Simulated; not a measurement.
Input for the program:
Input:
```yaml
crystal:
  periodic: [false, false, false]
  atoms:
    - {symbol: Se, position_ang: [0.00000000, 0.00000000, 0.00000000]}
basis:
  gaussian:
    orbitals: cc-pVTZ
hamiltonian:
  xc: b3lyp
magnetization: {spin_polarized: true, initial_magnetization: 2}
accuracy: high
```

**Question.** What does this run give for the <S^2>, number of basis functions?

**Answer.** 
| Item | Result |
|---|---|
| <S^2> | 2.003 |
| number of basis functions | 43 |
